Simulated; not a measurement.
Gas-phase electronic energies from the program, PBE0-D4/def2-TZVP geometries. CCSD(T)/CBS is the MP2 limit (def2-TZVPP, def2-QZVPP) plus CCSD(T) − MP2 in def2-TZVPP, frozen cores. This one scheme is used for every species.

`C=C(F)[SiH3]` → `C=CF` + `[SiH2]`  (silylene formation by 1,1-elimination)

`C=C(F)[SiH3]`:

Cartesian coordinates in Å:
```
C -0.113 0.644 1.434
C 0.127 0.652 0.133
F 0.503 1.809 -0.460
Si 0.003 -0.808 -1.040
H -0.015 1.541 2.035
H -0.415 -0.276 1.918
H -0.417 -1.988 -0.245
H -0.995 -0.518 -2.100
H 1.322 -1.056 -1.675
```

`C=CF`:

Cartesian coordinates in Å:
```
C 0.239 0.385 0.536
C -0.256 -0.285 -0.484
F 0.203 -1.489 -0.838
H 1.045 -0.013 1.138
H -0.170 1.355 0.778
H -1.061 0.048 -1.130
```

`[SiH2]`:

Z-matrix (Å, degrees):
```
Si
H 1 1.525
H 1 1.525 2 91.2
```

```
             level  ΔE (kJ/mol)
     HF/def2-TZVPP        209.2
SCS-MP2/def2-TZVPP        230.8
```

Problem. What does CCSD(T)/CBS give? (Best estimate.)

Solution. Computed: +230.0 kJ/mol. The listed levels differ from it by -20.8, 0.8 kJ/mol.

Largest T1 diagnostic among the species: 0.014.

Leaving LDA and LC-ωPBE aside and taking each functional with its dispersion term where it has one, the values, not all of them listed here, spread over 31.6 kJ/mol, from BLYP-D4 to r2SCAN-D4. LDA lies +33.0 kJ/mol from PBE without D4. The D4 term adds +11.6 kJ/mol with B3LYP and +6.2 kJ/mol with PBE0; it sums over pairs of atoms, weighted by their polarisabilities, and B3LYP, whose exchange is more repulsive, gets the larger term. From BLYP to BHLYP (50 % exact exchange), in def2-TZVPP and without D4, ΔE moves by +20.8 kJ/mol.

B3LYP here is the variant with VWN-RPA as its local correlation; programs differ in this.

CCSD(T)/CBS has its own doubt, a few kJ/mol and more with outer-core shells, so smaller differences from it don't rank the levels.

Wall times of runs on species here (3 to 9 atoms): BLYP-D4/def2-TZVPP single point (3 runs), 0.25 to 1.8 s each; CCSD(T)/def2-QZVPP single point, 2.1 s; LC-wPBE/def2-TZVPP single point, 2.1 s; PBE0-D4/def2-TZVP relaxation (3 runs), 1.3 to 22 s each; CCSD(T)/def2-TZVPP single point (3 runs), 0.35 to 56 s each; PBE0-D4/def2-TZVP vibrational analysis (3 runs), 0.9 to 94 s each. They ran on 2 threads of Arm Neoverse V2 (where recorded). Some hosts were shared, so the times are rough. The program was a development build.
